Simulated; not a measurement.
Born–Oppenheimer molecular dynamics of BrH5Si (7 atoms, charge 0, multiplicity 1). It starts at the highest image of a converged band. Of that band: Neighbouring images differ by up to 1.7 eV, so the band resolves the path poorly. A vibrational analysis at the climbing image gives 2 clearly imaginary modes (1110i, 172i cm⁻¹): a point of higher order, so a lower path passes nearby.

Level of theory: RKS B3LYP-D4/def2-mTZVP.

```yaml
ensemble: NVE (velocity Verlet)
time_step: 0.5 fs
steps_asked: 200
starting_velocities_drawn_for: 300 K
seed: 4754
```

Frames 1 fs apart, positions in Å, forces in eV/Å.

Velocities at 60.0 fs (Å/ps):

```
Si -7.56 -2.73 -6.29
H 48.21 -86.35 54.03
H -16.35 -3.31 0.05
H -11.45 13.16 8.34
H 0.84 -4.67 19.28
H 67.84 -66.15 64.14
Br 1.53 2.82 0.37
```

```xyz
7
Properties=species:S:1:pos:R:3:forces:R:3 time_fs=60.0 energy_less_start_eV=-1.403 T=2471
Si -0.219 0.389 -0.271 -4.75 -4.78 -1.59
H 3.565 -4.378 3.511 -0.42 -0.65 -0.13
H 0.316 -0.865 -0.829 0.25 -0.07 -0.20
H -1.003 -0.100 0.897 -0.13 0.34 -0.06
H -0.948 1.136 -1.303 -0.88 -0.54 -0.20
H 3.953 -3.782 3.631 0.42 0.65 0.13
Br 1.099 1.779 0.126 5.50 5.05 2.06
7
Properties=species:S:1:pos:R:3:forces:R:3 time_fs=61.0 energy_less_start_eV=-1.499 T=2619
Si -0.228 0.385 -0.278 -4.33 -4.53 -1.02
H 3.612 -4.466 3.565 0.24 0.36 0.08
H 0.301 -0.868 -0.829 0.28 -0.13 -0.23
H -1.015 -0.085 0.904 -0.05 0.34 -0.18
H -0.952 1.129 -1.285 -1.06 -0.33 -0.50
H 4.022 -3.846 3.696 -0.24 -0.36 -0.08
Br 1.101 1.782 0.126 5.16 4.66 1.93
7
Properties=species:S:1:pos:R:3:forces:R:3 time_fs=62.0 energy_less_start_eV=-1.588 T=2758
Si -0.238 0.380 -0.284 -3.86 -4.18 -0.55
H 3.662 -4.551 3.619 0.67 1.00 0.22
H 0.289 -0.873 -0.833 0.28 -0.17 -0.23
H -1.027 -0.067 0.911 0.02 0.30 -0.26
H -0.965 1.119 -1.272 -1.17 -0.16 -0.73
H 4.089 -3.913 3.760 -0.67 -1.00 -0.22
Br 1.103 1.786 0.127 4.73 4.21 1.76
7
Properties=species:S:1:pos:R:3:forces:R:3 time_fs=63.0 energy_less_start_eV=-1.714 T=2953
Si -0.249 0.373 -0.291 -3.41 -3.71 -0.25
H 3.717 -4.627 3.675 0.72 1.06 0.24
H 0.279 -0.880 -0.838 0.27 -0.16 -0.21
H -1.039 -0.046 0.915 0.06 0.24 -0.29
H -0.990 1.107 -1.266 -1.16 -0.08 -0.80
H 4.150 -3.990 3.821 -0.72 -1.06 -0.24
Br 1.106 1.790 0.128 4.25 3.71 1.56
7
Properties=species:S:1:pos:R:3:forces:R:3 time_fs=64.0 energy_less_start_eV=-1.880 T=3209
Si -0.261 0.365 -0.299 -3.02 -3.13 -0.17
H 3.779 -4.693 3.734 0.39 0.57 0.13
H 0.272 -0.888 -0.845 0.23 -0.12 -0.17
H -1.051 -0.023 0.916 0.07 0.16 -0.29
H -1.026 1.094 -1.267 -1.00 -0.11 -0.71
H 4.204 -4.077 3.881 -0.39 -0.57 -0.13
Br 1.110 1.795 0.129 3.72 3.20 1.35
7
Properties=species:S:1:pos:R:3:forces:R:3 time_fs=65.0 energy_less_start_eV=-2.030 T=3439
Si -0.275 0.357 -0.306 -2.69 -2.47 -0.27
H 3.844 -4.754 3.794 -0.26 -0.38 -0.09
H 0.267 -0.897 -0.854 0.17 -0.05 -0.12
H -1.062 0.002 0.914 0.06 0.06 -0.24
H -1.071 1.080 -1.275 -0.73 -0.22 -0.50
H 4.254 -4.168 3.939 0.26 0.38 0.09
Br 1.114 1.800 0.130 3.18 2.69 1.12
7
Properties=species:S:1:pos:R:3:forces:R:3 time_fs=66.0 energy_less_start_eV=-2.132 T=3599
Si -0.289 0.347 -0.313 -2.42 -1.81 -0.47
H 3.907 -4.818 3.853 -0.85 -1.20 -0.31
H 0.263 -0.907 -0.865 0.11 0.03 -0.05
H -1.073 0.027 0.910 0.04 -0.05 -0.15
H -1.124 1.064 -1.288 -0.38 -0.37 -0.22
H 4.307 -4.256 3.998 0.85 1.20 0.31
Br 1.118 1.805 0.132 2.65 2.19 0.89
7
Properties=species:S:1:pos:R:3:forces:R:3 time_fs=67.0 energy_less_start_eV=-2.232 T=3753
Si -0.304 0.337 -0.321 -2.15 -1.18 -0.70
H 3.963 -4.893 3.909 -0.79 -1.09 -0.29
H 0.261 -0.916 -0.875 0.05 0.11 0.02
H -1.083 0.052 0.905 0.00 -0.15 -0.04
H -1.180 1.045 -1.303 -0.03 -0.50 0.05
H 4.368 -4.334 4.060 0.79 1.09 0.29
Br 1.123 1.811 0.133 2.14 1.72 0.68
7
Properties=species:S:1:pos:R:3:forces:R:3 time_fs=68.0 energy_less_start_eV=-2.318 T=3885
Si -0.320 0.326 -0.328 -1.89 -0.63 -0.89
H 4.011 -4.979 3.962 -0.14 -0.18 -0.05
H 0.259 -0.925 -0.886 -0.01 0.17 0.08
H -1.093 0.075 0.899 -0.04 -0.25 0.07
H -1.236 1.021 -1.317 0.29 -0.59 0.26
H 4.436 -4.401 4.125 0.14 0.18 0.05
Br 1.128 1.817 0.135 1.66 1.29 0.48
7
Properties=species:S:1:pos:R:3:forces:R:3 time_fs=69.0 energy_less_start_eV=-2.346 T=3930
Si -0.336 0.315 -0.336 -1.62 -0.16 -0.98
H 4.058 -5.066 4.015 0.50 0.67 0.20
H 0.257 -0.932 -0.895 -0.06 0.21 0.13
H -1.104 0.097 0.894 -0.07 -0.33 0.16
H -1.289 0.991 -1.329 0.53 -0.62 0.40
H 4.505 -4.466 4.190 -0.50 -0.67 -0.20
Br 1.133 1.823 0.136 1.21 0.89 0.29
7
Properties=species:S:1:pos:R:3:forces:R:3 time_fs=70.0 energy_less_start_eV=-2.350 T=3937
Si -0.353 0.304 -0.345 -1.35 0.22 -0.97
H 4.109 -5.146 4.070 0.79 1.04 0.31
H 0.254 -0.936 -0.904 -0.09 0.21 0.17
H -1.115 0.115 0.890 -0.07 -0.39 0.21
H -1.338 0.956 -1.337 0.70 -0.58 0.47
H 4.570 -4.538 4.254 -0.79 -1.04 -0.31
Br 1.138 1.829 0.138 0.81 0.54 0.12
7
Properties=species:S:1:pos:R:3:forces:R:3 time_fs=71.0 energy_less_start_eV=-2.374 T=3973
Si -0.371 0.293 -0.353 -1.09 0.52 -0.82
H 4.168 -5.218 4.128 0.67 0.87 0.27
H 0.251 -0.939 -0.911 -0.09 0.18 0.18
H -1.127 0.129 0.888 -0.04 -0.43 0.22
H -1.380 0.914 -1.341 0.78 -0.50 0.45
H 4.627 -4.619 4.314 -0.67 -0.87 -0.27
Br 1.144 1.835 0.140 0.45 0.23 -0.03
```

Of the whole run (100 fs, mean temperature of the second half 3075 K): The conserved energy stayed within 0.16 meV per atom of its start (net change 0.092 meV per atom), so the integration is sound. The system heated up, since it started high on the potential surface and ran downhill. A run of 0.1 ps of so small a system gives no equilibrium averages. The orbitals stay closed-shell, which can raise the energy where a bond breaks towards radicals; this wasn't checked here.

Run time: 6.4 min on 2 threads of Arm Neoverse N1 (shared host), peak memory 0.14 GiB.
